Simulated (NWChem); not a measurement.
```json
[
 {"": "A", "SMILES": "[N](C)(C)[Be][OH]", "formula": "C2H7BeNO", "geometry optimised at": "PBE-D3(BJ)/def2-SVP"},
 {"": "B", "SMILES": "N(C)B(N)O", "formula": "CH7BN2O", "geometry optimised at": "PBE-D3(BJ)/def2-SVP"},
 {"": "C", "SMILES": "F[SiH](N[SiH3])F", "formula": "Si2NH5F2", "geometry optimised at": "PBE0/def2-SVP"},
 {"": "D", "SMILES": "C1(=O)[SiH2]C(C1)=O", "formula": "C3H4O2Si", "geometry optimised at": "PBE-D3(BJ)/def2-SVP"}
]
```

Task: Rank by dipole moment, lowest first, as NWChem gives it at PBE/6-311++G**. Flexible species stand in one conformer each, which need not be the lowest.

Result: D (0.44 D), A (1.30 D), B (1.76 D), C (2.77 D)
